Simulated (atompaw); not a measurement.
**LDA (PW92) PAW (atompaw) dataset for Os, scalar-relativistic all-electron reference.**

* Element: Os (Z = 76)
* Generator: atompaw 4.2.0.5
* Type: PAW
* Functional: LDA (PW92)
* Relativity: scalar-relativistic
* Frozen core: [Xe] 4f14
* Valence charge: 8
* Reference configuration: 5d6 6s2 6p0
* Partial waves: 6s (bound); 6s channel at 0.9 Ry; 6p (bound, empty); 6p channel at 4.9 Ry; 5d (bound); 5d channel at 1 Ry
* Local potential: vpsmatchnc scheme with l = 3 at -0.5 Ry, radius 2.10 bohr
* Core correction: smooth core density matched at 2.65 bohr
* Augmentation charge: gaussian compensation charge, radius 2.25 bohr; PAW radius 2.95 bohr; waves and projectors: bloechl

All-electron outer shells of the reference configuration (LDA (PW92), scalar-relativistic, ld1.x):

| shell | level (eV) | outermost node (bohr) | outermost maximum (bohr) |
| --- | --- | --- | --- |
| 4f | -52.29 | – | 0.40 |
| 5p | -51.05 | 0.55 | 1.03 |
| 5d | -6.46 | 0.60 | 1.36 |
| 6s | -6.38 | 1.20 | 2.48 |
| 6p | -1.39 | 1.43 | 3.51 |

(1) Is a potential produced?

Answers

(1) No. atompaw 4.2.0.5 stopped with "atompaw: The overlap operator has at least one negative eigenvalue!": the overlap operator built from these waves and projectors is not positive definite.

The atompaw run behind this lasted 12 s of wall time on one thread (processor not recorded).
